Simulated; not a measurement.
Reactions of H8OSi3 (`O[SiH]([SiH3])[SiH3]`).

Program: an electronic-structure code. Geometries: PBE0-D4/def2-TZVP. ΔE: electronic, gas phase. CCSD(T)/CBS is the MP2 limit (def2-TZVPP, def2-QZVPP) plus CCSD(T) − MP2 in def2-TZVPP, frozen cores. This one scheme is used for every species, atoms too. Functionals use def2-TZVPP. Open shells (•) are unrestricted, without spin–orbit coupling. Bonds to Br, Se, Zn are less sure, by a few kJ/mol each and by 10 to 20 or more in all where they break to atoms, as the def2 sets lack core-valence functions. Scalar relativity is left out up to krypton. Each species was taken in one conformer, which may not be the lowest. Close contacts that the SMILES don't draw, and that count in the energies: H···Al 1.98 Å in `[CH3][AlH][SiH2]S[SiH3]`.

```tsv
reaction	r2SCAN-D4 (eV)
`O[SiH]([SiH3])[SiH3]` + `[CH3][AlH][SiH2]S` → `[CH3][AlH][SiH2]S[SiH3]` + `O[SiH2][SiH3]`	-0.84
`O[SiH]([SiH3])[SiH3]` → H• + `O[Si]([SiH3])[SiH3]`•	3.72
`O[SiH]([SiH3])[SiH3]` + `BN([SiH3])[SiH2]Cl` → `[SiH3]N([SiH3])[SiH2]Cl` + `B[SiH](O)[SiH3]`	0.90
`O[SiH]([SiH3])[SiH3]` + `C[N](C)[Zn][OH]` → `C[N](C)[Zn][O][SiH3]` + `O[SiH2][SiH3]`	-1.03
`O[SiH]([SiH3])[SiH3]` + H–F → `O[SiH](F)[SiH3]` + SiH₄	-1.57
`O[SiH]([SiH3])[SiH3]` + `[OH][Al]([SiH3])[Br]` → `[SiH3][SiH]([SiH3])[SiH3]` + `[OH][Al]([OH])[Br]`	-0.72
`O[SiH]([SiH3])[SiH3]` + `BO` → `BO[SiH](O)[SiH3]` + SiH₄	-1.02
`O[SiH]([SiH3])[SiH3]` + H₂ → trisilane + H₂O	0.54
`O[SiH]([SiH3])[SiH3]` + H₂Se → `O[SiH]([SiH3])[SeH]` + SiH₄	-0.77
`O[SiH]([SiH3])[SiH3]` → `O[SiH2][SiH3]` + `[SiH2]`	2.71
```

(1) Give the CCSD(T)/CBS values in the same order. (An estimate is asked.)

Largest T1 diagnostic: 0.016, for `O[Si]([SiH3])[SiH3]`•.

## Answers

(1) The calculation gave: -0.83, 3.96, 0.87, -1.12, -1.56, -0.69, -1.09, 0.48, -0.81, 2.45 eV.

Wall-clock times of runs on species here (2 to 15 atoms): CCSD(T)/def2-QZVPP single point (7 runs), 0.15 to 37 s each on 2 threads; PBE0-D4/def2-TZVP vibrational analysis (21 runs), 0.15 s to 5 min each on 2 to 4 threads, plus one NVIDIA H100 GPU for one of the runs. They ran on various AMD EPYC, Arm Neoverse and Intel Xeon processors (where recorded). Some hosts and some GPUs were shared, and the program was a development build.
